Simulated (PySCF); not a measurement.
**The second ionisation energy along group 16**

All values are computed (PySCF 2.14, energy differences of UHF-based or UKS calculations, no spin-orbit coupling). Values in eV. The last column holds reference values (NIST; (s) semi-empirical, (t) theoretical, else measured). Unmarked ones compare directly (S terms, centres of terms, or small fine structure); those marked * lie between the lowest fine-structure levels and include a spin-orbit shift.

```tsv
element	configurations	UHF	MP2 (valence)	SCS-MP2 (valence)	CCSD (valence)	CCSD(T) (valence)	reference
O (cc-pVDZ, non-relativistic)	[He] 2s2 2p3 → [He] 2s2 2p2	34.598	34.988	34.789	34.787	34.785	35.121 *
Se (cc-pVDZ-PP with ECP10MDF, ECP)	[Ar] 3d10 4s2 4p3 → [Ar] 3d10 4s2 4p2	20.842	21.198	21.076	21.148	21.151	21.196 ± 0.01 *
Te (cc-pVDZ-PP with ECP28MDF, ECP)	[Kr] 4d10 5s2 5p3 → [Kr] 4d10 5s2 5p2	18.365	18.663	18.561	18.626	18.628	18.6 ± 0.4 *
Po (cc-pVDZ-PP with ECP60MDF, ECP)	[Xe] 4f14 5d10 6s2 6p3 → [Xe] 4f14 5d10 6s2 6p2	17.481	17.728	17.642	17.720	17.722	19.3 ± 1.7 (s) *
```

Fill in the row of S (cc-pV(D+d)Z, non-relativistic) ([Ne] 3s2 3p3 → [Ne] 3s2 3p2).

UHF 22.742; MP2 (valence) 23.173; SCS-MP2 (valence) 23.017; CCSD (valence) 23.088; CCSD(T) (valence) 23.092; reference 23.338 * (eV).

For Po a determinant mixes LS terms or the coupling is close to jj, so these rows are model values.

"Valence" correlates the outer s and p shells and, in groups 3 to 12 and the f block, the outer d or f shell, open or full, or the next shell where the ion has no valence electron left; the wider scheme adds the next inner shell.
